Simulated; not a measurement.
The numbers below are computed, except where a source is named.
Valence configurations of Sg I (all share [Rn]). Level of theory: scalar-relativistic Kohn-Sham, r2SCAN, spin-polarised, spherical densities, finite nucleus; open shells are filled with parallel spins first (spin-orbit coupling, left out, can overturn this in heavy ions); meta-GGA in the generalised Kohn-Sham scheme; Fermi nuclear charge, rms radius 5.97 fm (estimated from 0.836 A^(1/3) + 0.57 fm) (a radial shooting solver on a logarithmic mesh with Libxc functionals). Energies are relative to 5f14 6d4 7s2; eigenvalues in eV for spin up.

valence               E (eV)  moment (Bohr magnetons)    e(5f)   e(6d)   e(7p)    e(7s)
5f14 6d4 7s2           0.000                        4  -30.084  -4.674       -   -7.859
5f13 6d5 7s2          26.843                        6  -35.924  -5.843       -   -8.288
5f14 6d3.5 7s2 7p0.5   1.887                        4  -31.895  -5.876  -1.863   -8.787
5f14 6d4 7p2          10.685                        6  -33.736  -7.752  -3.267        -
5f14 6d4 7s1.5 7p0.5   2.062                        5  -31.059  -5.611  -1.866   -8.778
5f14 6d3 7s2 7p1       4.018                        4  -33.673  -6.999  -2.501   -9.647
5f13 6d4 7s2 7p1      32.147                        6  -39.707  -8.404  -2.529  -10.208
5f14 6d5 7s1           0.127                        6  -28.480  -4.110       -   -7.727
5f12 6d6 7s1.5 7p0.5  63.497                        7  -43.135  -7.696  -1.813   -9.390
5f11 6d7 7s2          98.956                        6  -48.253  -7.451       -   -8.426

NIST lists [Rn] 5f14 6d4 7s2 as the ground configuration; this level of theory agrees among the configurations tried. The energies are those of spherical high-spin densities, not of single terms.

Timing: 10 timed runs behind this needed 0.29 to 0.35 s of wall time each (median 0.33 s), on one thread of AMD EPYC 7R43. The hosts were shared with other jobs.
